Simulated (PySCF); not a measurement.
CH7GaN2, singlet, geometry from GFN2-xTB (such geometries of metal compounds can be far from the true shape).

The PySCF input:
```python
from pyscf import gto, scf, dft

mol = gto.Mole()
mol.atom = '''
    Ga    0.00385527    0.00487921    0.00151868
    C    -1.43639030   -1.38106908   -0.27263669
    H    -1.15794897   -2.06712479   -1.07471403
    H    -2.37669640   -0.89981786   -0.54636413
    H    -1.58746582   -1.96446141    0.63710502
    N    -0.00622302    1.62191882   -0.85232091
    H    -0.59692689    1.82164177   -1.64965029
    H     0.80933812    2.22103015   -0.89163451
    N     1.41695411   -0.25699729    1.12640168
    H     2.06654668    0.47353772    1.38879360
    H     1.46686412   -1.00409745    1.80664028
'''
mol.basis = 'def2-svpd'
mol.verbose = 4
mol.max_memory = 1800
mol.build()

mf = dft.RKS(mol)
mf.xc = 'pbe'
mf = mf.density_fit(auxbasis='def2-universal-jkfit')
mf.kernel()
```

Question: What does this run give for the dipole moment, Mulliken (on the basis functions themselves) charges in atom order, total energy, nuclear repulsion energy, HOMO-LUMO gap, number of basis functions?

Answer: 
* **dipole moment**: 0.22 D
* **Mulliken (on the basis functions themselves) charges in atom order**: Ga1 -0.07, C2 0.19, H3 -0.09, H4 -0.10, H5 -0.10, N6 0.35, H7 -0.13, H8 -0.14, N9 0.40, H10 -0.16, H11 -0.14 (the positive N and negative H are artefacts of Mulliken's partition with diffuse functions, not the real polarity of the bonds)
* **total energy**: -2075.8945 Eh
* **nuclear repulsion energy**: 281.0244 Eh
* **HOMO-LUMO gap**: 4.48 eV
* **number of basis functions**: 154
